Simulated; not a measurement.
The numbers below are computed, except where a source is named.
Pa XLV, configuration [Kr] 4d10 4f1.

Level of theory: Dirac Kohn-Sham, LB94 model potential, spin-unpolarised, spherical densities, finite nucleus; open shells fill j = l - 1/2 first; Fermi nuclear charge, rms radius 5.6995 fm (a radial shooting solver on a logarithmic mesh with Libxc functionals).

Energy parts (eV):
kinetic: 870987.67
electron-nucleus: -1734227.35
Hartree: 164471.10
(The LB94 potential has no energy functional, so no total or exchange-correlation energy is given.)

Orbitals (lengths in bohr, moments of r in powers of bohr):
\begin{tabular}{lrrrr}
orbital & occ. & eigenvalue (eV) & <r^2> & <r^4> \\ \hline
1s1/2 & 2 & -114942.0 & 0.0002696 & 2.069e-07 \\
2s1/2 & 2 & -23002.76 & 0.003975 & 0.00002819 \\
2p1/2 & 2 & -22278.92 & 0.002739 & 0.00001611 \\
2p3/2 & 4 & -18627.96 & 0.003904 & 0.00002995 \\
3s1/2 & 2 & -7248.050 & 0.02540 & 0.0009736 \\
3p1/2 & 2 & -6915.020 & 0.02279 & 0.0008234 \\
3p3/2 & 4 & -6065.728 & 0.02864 & 0.001273 \\
3d3/2 & 4 & -5529.303 & 0.02151 & 0.0008034 \\
3d5/2 & 6 & -5355.628 & 0.02305 & 0.0009097 \\
4s1/2 & 2 & -3101.752 & 0.1072 & 0.01614 \\
4p1/2 & 2 & -2952.637 & 0.1052 & 0.01584 \\
4p3/2 & 4 & -2695.665 & 0.1257 & 0.02236 \\
4d3/2 & 4 & -2458.125 & 0.1189 & 0.02087 \\
4d5/2 & 6 & -2406.645 & 0.1246 & 0.02283 \\
4f5/2 & 1 & -2120.618 & 0.1029 & 0.01681 \\
4f7/2 & 0 & -2105.045 & 0.1052 & 0.01747 \\
\end{tabular}

The highest occupied level is 4f5/2 at -2120.6 eV. Summed over all electrons, <r^2> = 2.719 bohr^2, which gives a Langevin (diamagnetic) susceptibility term of -2.15 x 10^-6 cm^3/mol.

Run time: the calculation behind this took 0.12 s (wall time) on one thread (processor not recorded).
